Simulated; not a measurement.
Input (PBE-QIDH/def2-TZVPD):

Input:
```yaml
crystal:
  periodic: [false, false, false]
  atoms:
    - {symbol: Sb, position_ang: [-0.01789393, -0.02052109, 0.03712467]}
    - {symbol: H, position_ang: [-0.47119233, 1.33856049, -0.94307278]}
    - {symbol: H, position_ang: [1.38378293, -0.29198507, -0.95028532]}
basis:
  gaussian:
    orbitals: def2-TZVPD
hamiltonian:
  xc: {name: PBE-QIDH}
total_charge: -1
magnetization: {spin_polarized: false}
correlation: {electrons: outside_noble_gas}
```

Output:

```
WARN dft: RAYON_NUM_THREADS=1 ignored (pool sized by the plan → 1); use --threads N
Functional definition: PBE-QIDH
integrals: 0.03 GiB planned
662 factors; integrals over basis functions are off by at most 1.1e-3 eV
mean field: 0.19 GiB planned
mean field evaluation 1: about -6561.0452 eV, gradient 1.1e1 eV
mean field evaluation 2: about -6561.0449 eV, gradient 1.1e1 eV
mean field evaluation 4: about -6561.3791 eV, gradient 7.2e-1 eV
mean field evaluation 8: about -6561.3826 eV, gradient 1.8e-2 eV
mean field evaluation 16: about -6561.3826 eV, gradient 3.0e-6 eV
mean field -6561.38260564 eV, -241.1263632923 hartree, gradient 3.0e-6 eV, S^2 0.000000; 0 other end points of the search recorded, 0 dependent functions left out
9 core orbitals not correlated
reference -6561.38261474 eV, -241.1263636267 hartree; 4, 4 occupied and 61, 61 virtual orbitals, 662 factors
second order -4.27323641 eV of doubles, -0.00000000 eV of singles
Total energy: -6562.80702687 eV, -241.1787098073 hartree
```
